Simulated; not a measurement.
All-electron atom: Sn4+ in [Ar] 3d10 4s2 4p4 4d10 5p2 (not the ground configuration). Calculated with a radial shooting solver on a logarithmic mesh with Libxc functionals: scalar-relativistic Kohn-Sham, HCTH/407, spin-unpolarised, spherical densities, point nucleus.

X-ray form factor f0, the Fourier transform of the density (f0(0) = 46):

| sin(theta)/lambda (1/angstrom) | f0 (electrons) |
|---|---|
| 0.05 | 45.466 |
| 0.1 | 43.985 |
| 0.15 | 41.856 |
| 0.2 | 39.405 |
| 0.25 | 36.878 |
| 0.3 | 34.415 |
| 0.4 | 29.922 |
| 0.5 | 26.162 |
| 0.6 | 23.186 |
| 0.8 | 19.123 |
| 1 | 16.382 |
| 1.25 | 13.485 |
| 1.5 | 10.918 |
| 2 | 7.368 |

Run time: the run behind this needed 0.12 s on one thread (processor not recorded).
